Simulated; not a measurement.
The multiplicity was assumed; other spin states weren't computed.

B3LYP has the VWN-RPA correlation part, as in Gaussian. 

**Cu2H14N4O2 (charge +2) (charge 2, multiplicity 3)**

The numbers are results of B3LYP-D3(BJ)/def2-TZVP // r2SCAN-D4/def2-SVP, not measurements.

```yaml
highest_occupied_spin_orbital: -14.31 eV
total_energy: -3658.8547 Ha
cost: very roughly 60 core-seconds
```

Bonds (Å): Cu1–Cu2 2.947, Cu1–O3 1.944, Cu1–O4 1.944, Cu1–N7 2.033, Cu1–N11 2.034, Cu2–O3 1.944, Cu2–O4 1.944, Cu2–N15 2.034, Cu2–N19 2.034, O3–H5 0.970, O4–H6 0.970, N7–H8 1.027, N7–H9 1.026, N7–H10 1.026, N11–H12 1.027, N11–H13 1.026, N11–H14 1.026, N15–H16 1.027, N15–H17 1.026, N15–H18 1.026, N19–H20 1.027, N19–H21 1.026, N19–H22 1.026. Angles (°): Cu2–Cu1–O3 40.7, Cu2–Cu1–O4 40.7, Cu2–Cu1–N7 132.2, Cu2–Cu1–N11 132.2, O3–Cu1–O4 81.4, O3–Cu1–N7 91.6, O3–Cu1–N11 172.6, O4–Cu1–N7 172.6, O4–Cu1–N11 91.6, N7–Cu1–N11 95.6, Cu1–Cu2–O3 40.7, Cu1–Cu2–O4 40.7, Cu1–Cu2–N15 132.2, Cu1–Cu2–N19 132.2, O3–Cu2–O4 81.4, O3–Cu2–N15 91.6, O3–Cu2–N19 172.6, O4–Cu2–N15 172.6, O4–Cu2–N19 91.6, N15–Cu2–N19 95.5, Cu1–O3–Cu2 98.6, Cu1–O3–H5 116.2, Cu2–O3–H5 116.2, Cu1–O4–Cu2 98.6, Cu1–O4–H6 116.2, Cu2–O4–H6 116.2, Cu1–N7–H8 114.9, Cu1–N7–H9 107.6, Cu1–N7–H10 115.7, H8–N7–H9 106.1, H8–N7–H10 105.8, H9–N7–H10 106.0, Cu1–N11–H12 114.9, Cu1–N11–H13 107.6, Cu1–N11–H14 115.7, H12–N11–H13 106.1, H12–N11–H14 105.8, H13–N11–H14 106.0, Cu2–N15–H16 114.9, Cu2–N15–H17 115.7, Cu2–N15–H18 107.6, H16–N15–H17 105.8, H16–N15–H18 106.1, H17–N15–H18 106.0, Cu2–N19–H20 114.9, Cu2–N19–H21 115.7, Cu2–N19–H22 107.6, H20–N19–H21 105.8, H20–N19–H22 106.1, H21–N19–H22 106.0.
Charge +2, spin multiplicity 3.
